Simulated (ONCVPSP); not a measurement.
Building the ONCV potential for Lu (Z = 71) (PBE, scalar-relativistic).

lutetium, optimised norm-conserving Vanderbilt (ONCV), made with ONCVPSP 4.0.1 (PBE, scalar-relativistic). Core [Xe], reference 4f13 5d2 6s2. Waves: 6s: rc 3.15 bohr, ncon 3, nbas 7, qcut 2.4 1/bohr, 1 projector; p scattering state at 0.27 Ha: rc 2.75 bohr, ncon 4, nbas 8, qcut 2.7 1/bohr, 2 projectors, debl 3.7 Ha; 5d: rc 2.05 bohr, ncon 5, nbas 9, qcut 5.1 1/bohr, 2 projectors, debl 2.5 Ha; 4f: rc 0.75 bohr, ncon 3, nbas 7, qcut 27.3 1/bohr, 2 projectors, debl 1.4 Ha. Local part: polynomial inside 0.55 bohr (lpopt 5, dvloc0 1 Ha). Core correction: none.

In the p channel the program set the typed energies aside and used 0.050, 3.750 Ha.

All-electron outer shells of the reference configuration (PBE, scalar-relativistic, ld1.x):

```tsv
shell	level (eV)	outermost node (bohr)	outermost maximum (bohr)
5p	-34.86	0.61	1.18
4f	-16.78	–	0.47
6s	-5.01	1.39	2.93
5d	-2.80	0.68	1.71
```

What the tests gave:

| Property | Result |
| --- | --- |
| Cutoffs needed | 261 Ha and 292 Ha (the cutoffs (Ha) at which the residual kinetic energy of the hardest occupied pseudo-wave falls to 1 and 0.1 mHa per electron) |
| Ghost test | ghosts flagged at negative energy: s at -1451.0 eV, s at -375.3 eV, p at -729.2 eV, p at -9.5 eV (a further GHOST(-) flag falls on a real empty level of the atom); GHOST(+) flagged for s at 0.02 eV, d at 25.9 eV; a true bound ghost makes a file unfit for plane-wave use |
| Configuration tests | 2 of 4 tests not solved or not reliable |

Generation and tests took about 5.1 s on one core of a shared server CPU.
